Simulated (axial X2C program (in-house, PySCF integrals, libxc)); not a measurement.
**Nuclear properties of NhH⁺**

Calculated with an axial X2C code built on PySCF integrals: two-component X2C with atomic mean-field Coulomb and Gaunt terms, Gaussian nuclei, basis Nh dyall-cv3z, H dyall-v3z with contracted cores.

R = 2.463 Å (near the PBE0 minimum at charge 1 of the determinant lowest at the starting distance; the state shown can have its own minimum elsewhere).

Input and command:
```json
{"zs": [113, 1], "q": 1, "bas": ["dyall-cv3z", "dyall-v3z"], "r0": 1.68, "levels": ["PBE0", "HF", "BP86", "LDA", "B3LYP"], "nst": 3}
```
```bash
python soeom_b.py task.json out
```

Keys: zs atomic numbers; q charge; bas basis sets; r0 starting distance in Å; levels methods; nst determinants followed.

Determinant lowest in the PBE0 search, Ω = 1/2 (⟨Sz⟩ = 0.48, ⟨Lz⟩ = 0.02 at PBE0), spin on the atoms Nh 0.05, H 0.43:

```tsv
level	Eeff magnitude (GV/cm)	Ws magnitude Nh (kHz)	A∥/gI Nh (MHz)	qzz Nh (a.u.)	A∥/gI H (MHz)	qzz H (a.u.)
PBE0	465	2390	7380	-5.01	239	0.01
HF	815	4210	4620	-3.78	246	0.01
BP86	410	2110	8960	-5.37	236	0.01
LDA	426	2180	10100	-6.17	213	0.00
B3LYP	454	2340	8440	-5.08	243	0.01
```

Eeff is the effective electric field on the electron electric dipole moment in this Ω state and Ws the scalar–pseudoscalar constant of the nucleus named (defined with the proton number Z and per Ω); A∥ (defined per Ω) follows by multiplying with gI = μI/(I μN); qzz is the electric field gradient, eQq0 = 234.96 MHz × Q/barn × qzz. The operators were transformed with the bare-nucleus X2C matrices; with these basis sets, hyperfine constants and field gradients can be off by tens of per cent, and where levels differ in sign neither size nor sign is settled.

(1) With gI(1H) = 5.5857 (g factors from the IAEA table of nuclear moments by Stone), turn the PBE0 values of the first state into constants in MHz.

Each state is one determinant with collinear spin. Unrestricted Hartree–Fock can overshoot spin polarisation at the nuclei. The search compared states at one distance, so a state with another bond length can lie lower. Where a field gradient or hyperfine factor spreads by more than a factor of two over the levels, a constant derived from it is not to be relied on.

Answers

(1) A∥(1H) = 239 × 5.5857 = 1330 MHz.

The calculation behind this (2 atoms in its input) needed 3.6 s (wall time) on one thread of Arm Neoverse V2. The host was shared, so the time is rough.
